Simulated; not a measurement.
Input (wB97X-V/def2-TZVP):

Input:
```yaml
crystal:
  periodic: [false, false, false]
  atoms:
    - {symbol: Sr, position_ang: [0.21449557, -0.11091325, -0.16384596]}
    - {symbol: F, position_ang: [-0.68239543, 1.67362700, -0.92907557]}
    - {symbol: F, position_ang: [-0.22325252, -1.20532662, 1.62086962]}
basis:
  gaussian:
    orbitals: def2-TZVP
hamiltonian:
  xc: {name: wB97X-V}
relax: {f_tol: 0.003, max_steps: 100}
```

End of the output:

```
relax step   3: F+E_penalty+E_count = -6273.62636952 eV  Δ(F+E_penalty+E_count) = -7.311e-4 eV  max|allowed force component| = 2.041e-2 eV/Å  Δτ_max = 0.0196 Å  (29 SCF iters, accepted)
these checks for a lower state are left out or cut short: starts, cluster_reference, orbital_swaps, neighbouring_geometries, increment
integrals: 0.04 GiB planned
625 factors; their error is unknown
integrals: 0.08 GiB planned
206 factors; integrals over basis functions are off by at most 4.1e-6 eV
mean field: 0.33 GiB planned
mean field -6273.62603202 eV, -230.5515042601 hartree, gradient 6.8e-6 eV, S^2 0.000000; 0 other end points of the search recorded, 0 dependent functions left out
the calculation of the forces begins
reference -6273.62602855 eV, -230.5515041329 hartree; 14, 14 occupied and 81, 81 virtual orbitals, 625 factors
relax step   4: F+E_penalty+E_count = -6273.62603202 eV  Δ(F+E_penalty+E_count) = +3.375e-4 eV  max|allowed force component| = 6.607e-2 eV/Å  Δτ_max = 0.0111 Å  (32 SCF iters, rejected (line search))
these checks for a lower state are left out or cut short: starts, cluster_reference, orbital_swaps, neighbouring_geometries, increment
integrals: 0.04 GiB planned
625 factors; their error is unknown
integrals: 0.08 GiB planned
206 factors; integrals over basis functions are off by at most 4.1e-6 eV
mean field: 0.33 GiB planned
mean field -6273.62646650 eV, -230.5515202272 hartree, gradient 1.2e-5 eV, S^2 0.000000; 0 other end points of the search recorded, 0 dependent functions left out
the calculation of the forces begins
reference -6273.62646304 eV, -230.5515200999 hartree; 14, 14 occupied and 81, 81 virtual orbitals, 625 factors
relax step   5: F+E_penalty+E_count = -6273.62646650 eV  Δ(F+E_penalty+E_count) = -9.698e-5 eV  max|allowed force component| = 5.994e-3 eV/Å  Δτ_max = 0.0055 Å  (30 SCF iters, accepted)
these checks for a lower state are left out or cut short: starts, cluster_reference, orbital_swaps, neighbouring_geometries, increment
integrals: 0.04 GiB planned
625 factors; their error is unknown
integrals: 0.08 GiB planned
206 factors; integrals over basis functions are off by at most 4.1e-6 eV
mean field: 0.33 GiB planned
mean field -6273.62647924 eV, -230.5515206954 hartree, gradient 6.2e-6 eV, S^2 0.000000; 0 other end points of the search recorded, 0 dependent functions left out
the calculation of the forces begins
reference -6273.62647578 eV, -230.5515205681 hartree; 14, 14 occupied and 81, 81 virtual orbitals, 625 factors
relax step   6: F+E_penalty+E_count = -6273.62647924 eV  Δ(F+E_penalty+E_count) = -1.274e-5 eV  max|allowed force component| = 1.153e-4 eV/Å  Δτ_max = 0.0031 Å  (26 SCF iters, accepted)
integrals: 0.04 GiB planned
625 factors; their error is unknown
integrals: 0.08 GiB planned
206 factors; integrals over basis functions are off by at most 4.1e-6 eV
mean field: 0.33 GiB planned
mean field evaluation 64: about -6273.6087 eV, gradient 1.7e-1 eV
mean field -6273.62647924 eV, -230.5515206954 hartree, gradient 6.7e-6 eV, S^2 0.000000; 1 other end points of the search recorded, 0 dependent functions left out
the calculation of the forces begins
reference -6273.62647578 eV, -230.5515205681 hartree; 14, 14 occupied and 81, 81 virtual orbitals, 625 factors
Total energy: -6273.62647578 eV, -230.5515205681 hartree
Atom 0 at     0.180278    -0.093220    -0.137709 Å, force    -0.000086     0.000044     0.000065 eV/Å
Atom 1 at    -0.669192     1.689267    -0.963832 Å, force     0.000058    -0.000115     0.000050 eV/Å
Atom 2 at    -0.202239    -1.238660     1.629489 Å, force     0.000028     0.000071    -0.000115 eV/Å
Dipole moment:     0.904630    -0.467774    -0.691017 e Å
```
